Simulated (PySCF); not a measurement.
Geometry (Å), atoms numbered from 1 in this order:
```xyz
17

C    -1.903    1.581   -0.395
C    -0.928    0.685   -0.357
O     0.340    0.990   -0.696
Si    1.579   -0.054   -0.393
C     2.985    1.113   -0.003
N     3.892    1.776    0.212
C     1.011   -0.883    1.194
C    -0.303   -1.056    1.262
C    -1.114   -0.772    0.026
O    -0.554   -1.572   -1.003
H    -2.910    1.317   -0.133
H    -1.709    2.599   -0.680
H     1.946   -0.854   -1.552
H     1.644   -1.096    2.040
H    -0.827   -1.409    2.138
H    -2.176   -0.999    0.170
H    -0.979   -1.355   -1.841
```

- geometry: GFN2-xTB
- σ from GIAO-PBE0/pcSseg-1
- code: PySCF
- a single conformation, relativity neglected, in vacuum

Chemical shifts δ = σref − σ; 13C against TMS, all at this level.

**Question.** Do the 13C shifts follow the atomic charges (in e)? Tabulate both.

**Answer.** 
```
atoms  hybridisation  δ (ppm)  σ para (ppm)  Hirshfeld    IAO  Mulliken  ESP-fitted
   C2            sp2    162.0          -229      +0.06  +0.19     +0.10       +0.21
   C8            sp2    157.8          -225      -0.03  -0.11     -0.03       -0.10
   C7            sp2    136.3          -210      -0.14  -0.44     -0.40       -0.33
   C5             sp    125.6          -200      -0.03  -0.17     -0.20       +0.18
   C1            sp2     98.4          -166      -0.14  -0.39     -0.13       -0.61
   C9            sp3     73.0          -135      +0.04  +0.05     -0.03       +0.16
```

Correlation coefficients of δ with charge over these carbons: Hirshfeld +0.11, IAO +0.16, Mulliken +0.11, ESP-fitted +0.15; with the paramagnetic shielding -0.99. Among the 4 sp2 carbons alone: Hirshfeld +0.79, IAO +0.75, Mulliken +0.43, ESP-fitted +0.94. With so few points, grouped by hybridisation, these coefficients are fragile. Charge is one influence among several: hybridisation and low-lying excitations act through the paramagnetic term.

Shifts are as computed. Against solution values, carbons near 30 ppm lie about +3 ppm off and those near 130 ppm about +5 ppm. Of 1211 compounds with measured shifts, 218 miss one by over three times the rms of a fit or turn the order of signals round; such compounds aren't used in these exercises.

Cost: the PBE0/pcSseg-1 NMR shielding run behind this (17 atoms in its input) needed 28 s (wall time) on one thread of Intel Xeon 6975P-C, with a peak memory of 1 GiB. The host was shared with other jobs.
